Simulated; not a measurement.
Reaction (cleavage of the B–Ge bond): `O[BH][GeH2][CH2]O` + `CC(=N)S` → `CC(=N)SBO` + `O[CH2][GeH3]`

Program: an electronic-structure code. Geometries: PBE0-D4/def2-TZVP. ΔE: electronic, gas phase. CCSD(T)/CBS adds triple-zeta CCSD(T) − MP2 to the extrapolated MP2 energy (def2 sets, frozen cores). DFT in def2-TZVPP. B3LYP here is the variant with VWN-RPA as its local correlation; programs differ in this. For Ge outer-core shells are correlated without core-valence functions, which leaves a few kJ/mol of doubt a bond. Scalar relativity is left out up to krypton. Each species was taken in one conformer, which may not be the lowest.

```csv
level,ΔE (kJ/mol)
r2SCAN,-84.6
B3LYP,-78.9
CCSD/def2-TZVPP,-78.6
HF/CBS(def2),-85.6
```

Problem. What does CCSD(T)/CBS give? (Best estimate.)

Solution. Computed: -79.5 kJ/mol. The listed levels differ from it by -5.1, 0.6, 0.9, -6.1 kJ/mol.

Largest T1 diagnostic among the species: 0.014.

CCSD(T)/CBS has its own doubt, a few kJ/mol and more with outer-core shells, so smaller differences from it don't rank the levels.

Wall times of runs on species here (9 to 12 atoms): PBE0-D4/def2-TZVPP single point (4 runs), 1.2 to 3.8 s each; CCSD(T)/def2-TZVPP single point (4 runs), 23 s to 5.2 min each. They ran on 2 to 4 threads of various AMD EPYC, Arm Neoverse and Intel Xeon processors. The hosts were shared, and the program was a development build.
